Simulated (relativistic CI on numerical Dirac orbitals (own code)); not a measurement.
## Electric-dipole transitions in Ac⁶²⁺

Method of calculation: Dirac-Coulomb-Breit CI, orbitals from a KLI potential per configuration, a model potential for QED, unscaled Slater integrals (own radial code, finite nucleus).

Configurations in the expansion (outside the closed core [Ne]): 3s2 3p6 3d9, 3s2 3p5 3d10, 3s 3p6 3d10, 3s2 3p6 3d8 4s, 3s2 3p6 3d8 4p, 3s2 3p4 3d10 4s, 3s2 3p6 3d8 4d, 3s2 3p5 3d9 4s, 3s2 3p4 3d10 4p, 3s2 3p6 3d8 4f, 3s2 3p4 3d10 4d, 3s2 3p5 3d9 4p, 3s 3p5 3d10 4s, 3s2 3p6 3d7 4s2, 3s 3p5 3d10 4p, 3s2 3p5 3d9 4d. Levels of other configurations are missing.

```
λ vac (Å)                         Lower                         Upper   A (s⁻¹)  log gf  S velocity/length
   3.5672        3s2 3p6 3d9 2D_5/2 [1]  3s2 3p6 3d8 4f 2F°_7/2 [171]  1.88e+14    0.46               0.95
   3.5789        3s2 3p6 3d9 2D_5/2 [1]  3s2 3p6 3d8 4f 2F°_7/2 [170]  3.48e+14    0.73               0.96
   3.5791        3s2 3p6 3d9 2D_5/2 [1]  3s2 3p6 3d8 4f 2D°_5/2 [169]  4.29e+14    0.69               0.96
   3.5898        3s2 3p6 3d9 2D_5/2 [1]  3s2 3p6 3d8 4f 2F°_5/2 [168]  4.36e+13   -0.30               0.96
   3.5944        3s2 3p6 3d9 2D_5/2 [1]  3s2 3p6 3d8 4f 2D°_3/2 [167]  7.69e+13   -0.22               0.96
   3.5963        3s2 3p6 3d9 2D_5/2 [1]  3s2 3p6 3d8 4f 2P°_3/2 [166]  2.32e+14    0.26               0.95
   3.8519        3s2 3p6 3d9 2D_5/2 [1]   3s2 3p5 3d9 4s 2D°_5/2 [81]  4.03e+13   -0.27               0.96
   3.8590        3s2 3p6 3d9 2D_3/2 [2]  3s2 3p5 3d9 4s 2F°_5/2 [127]  5.70e+13   -0.12               0.96
   3.8926        3s2 3p6 3d9 2D_5/2 [1]   3s2 3p5 3d9 4s 2F°_7/2 [71]  5.36e+13   -0.01               0.96
   4.3291        3s2 3p6 3d9 2D_5/2 [1]   3s2 3p6 3d8 4p 2F°_7/2 [30]  2.12e+13   -0.32               0.97
   9.7026        3s2 3p6 3d9 2D_3/2 [2]      3s2 3p5 3d10 2P°_1/2 [4]  2.45e+13   -0.16               0.84
   11.161      3s2 3p5 3d10 2P°_3/2 [3]        3s 3p6 3d10 2S_1/2 [5]  2.30e+13   -0.07               0.97
   18.585   3s2 3p6 3d8 4p 4D°_7/2 [11]   3s2 3p5 3d9 4p 4P_5/2 [114]  5.22e+12    0.21               0.89
   18.591     3s2 3p6 3d8 4s 2F_7/2 [7]   3s2 3p5 3d9 4s 2D°_5/2 [81]  5.06e+12    0.20               0.89
   18.602   3s2 3p6 3d8 4p 2G°_9/2 [12]   3s2 3p5 3d9 4p 2F_7/2 [115]  4.48e+12    0.27               0.89
   18.611     3s2 3p6 3d8 4s 4F_9/2 [6]   3s2 3p5 3d9 4s 4D°_7/2 [78]  4.66e+12    0.29               0.88
   18.907        3s2 3p6 3d9 2D_5/2 [1]      3s2 3p5 3d10 2P°_3/2 [3]  3.26e+12   -0.16               0.73
   19.567     3s2 3p6 3d8 4s 2D_5/2 [8]   3s2 3p5 3d9 4s 2D°_5/2 [72]  2.51e+12   -0.06               1.03
   25.816   3s2 3p6 3d8 4p 2H°_9/2 [28]   3s2 3p6 3d8 4d 2H_9/2 [113]  1.97e+12    0.29               0.97
   26.037   3s2 3p6 3d8 4p 4D°_7/2 [11]    3s2 3p6 3d8 4d 4G_9/2 [65]  1.22e+12    0.09               1.06
   26.116   3s2 3p6 3d8 4p 2F°_5/2 [14]    3s2 3p6 3d8 4d 2G_7/2 [68]  2.86e+12    0.37               1.05
   26.138   3s2 3p6 3d8 4p 2G°_9/2 [12]    3s2 3p6 3d8 4d 4G_9/2 [65]  1.74e+12    0.25               0.99
   26.142   3s2 3p6 3d8 4p 4G°_7/2 [24]   3s2 3p6 3d8 4d 4H_9/2 [100]  2.00e+12    0.31               1.06
   26.260   3s2 3p6 3d8 4p 4D°_7/2 [11]    3s2 3p6 3d8 4d 4D_7/2 [63]  1.97e+12    0.21               0.99
   26.304   3s2 3p6 3d8 4p 2G°_9/2 [12]   3s2 3p6 3d8 4d 2H_11/2 [64]  3.01e+12    0.57               1.08
   26.365   3s2 3p6 3d8 4p 2D°_5/2 [27]   3s2 3p6 3d8 4d 2F_7/2 [105]  2.31e+12    0.29               1.06
   26.408   3s2 3p6 3d8 4p 2H°_9/2 [28]  3s2 3p6 3d8 4d 2I_11/2 [108]  2.98e+12    0.57               1.10
   26.496   3s2 3p6 3d8 4p 4D°_7/2 [11]    3s2 3p6 3d8 4d 4P_5/2 [62]  2.35e+12    0.17               0.96
   29.519    3s2 3p6 3d8 4s 2G_9/2 [20]   3s2 3p6 3d8 4p 2G°_9/2 [60]  1.30e+12    0.23               0.98
   29.670     3s2 3p6 3d8 4s 4F_9/2 [6]   3s2 3p6 3d8 4p 4F°_9/2 [36]  1.30e+12    0.23               0.99
   29.695     3s2 3p6 3d8 4s 2D_5/2 [8]   3s2 3p6 3d8 4p 2F°_7/2 [40]  1.94e+12    0.31               1.04
   29.717     3s2 3p6 3d8 4s 2D_3/2 [9]   3s2 3p6 3d8 4p 2P°_3/2 [42]  1.65e+12   -0.06               0.99
   29.791    3s2 3p6 3d8 4s 4F_7/2 [15]   3s2 3p6 3d8 4p 4F°_7/2 [49]  1.22e+12    0.11               0.98
   29.793    3s2 3p6 3d8 4s 2S_1/2 [10]   3s2 3p6 3d8 4p 2P°_3/2 [43]  2.12e+12    0.05               1.01
   29.914    3s2 3p6 3d8 4s 2F_5/2 [33]   3s2 3p6 3d8 4p 2G°_7/2 [94]  2.19e+12    0.37               1.05
   29.921     3s2 3p6 3d8 4s 2F_7/2 [7]   3s2 3p6 3d8 4p 2D°_5/2 [38]  1.97e+12    0.20               0.94
   29.926     3s2 3p6 3d8 4s 2F_7/2 [7]   3s2 3p6 3d8 4p 2F°_7/2 [37]  1.40e+12    0.18               0.99
   29.927    3s2 3p6 3d8 4s 4P_5/2 [18]   3s2 3p6 3d8 4p 4D°_7/2 [52]  1.93e+12    0.32               1.04
   29.952     3s2 3p6 3d8 4s 2D_5/2 [8]   3s2 3p6 3d8 4p 2D°_5/2 [39]  1.05e+12   -0.07               0.98
   29.955    3s2 3p6 3d8 4s 4F_7/2 [15]   3s2 3p6 3d8 4p 4G°_9/2 [47]  2.17e+12    0.46               1.06
   29.959     3s2 3p6 3d8 4s 2F_7/2 [7]   3s2 3p6 3d8 4p 4F°_9/2 [36]  8.86e+11    0.08               1.06
   29.965     3s2 3p6 3d8 4s 4F_9/2 [6]  3s2 3p6 3d8 4p 4G°_11/2 [35]  2.20e+12    0.55               1.07
   30.043    3s2 3p6 3d8 4s 2G_7/2 [21]   3s2 3p6 3d8 4p 2F°_5/2 [56]  1.95e+12    0.20               0.93
   30.104    3s2 3p6 3d8 4s 2G_9/2 [20]  3s2 3p6 3d8 4p 2H°_11/2 [55]  2.17e+12    0.55               1.09
   49.600  3s2 3p6 3d8 4p 4G°_11/2 [35]   3s2 3p6 3d8 4d 4H_13/2 [75]  5.76e+11    0.47               1.12
```

Terms are leading LS components. Brackets give the number of a level in order of energy, since labels repeat. The list gives strong lines, with weight on those to low levels, among the lowest 200 of 499 levels, so that lines to higher ones, which can be the strongest, are missing. Levels whose partners in the same complex of configurations lie outside the list can be far off, and so can their lines. Rates are taken at the computed energies, electric ones in the length gauge. A velocity-to-length ratio far from 1 marks an uncertain rate.

At this charge energies of transitions that change n are usually good to better than 1 %, and those within a shell (Δn = 0) to a few per cent.

LS names give the leading component of a level, which can be under half, so a name can repeat, a term be missing and a line seem to break the LS rules.

Cost: the run behind this took 0.72 s of wall time on one thread (processor not recorded).
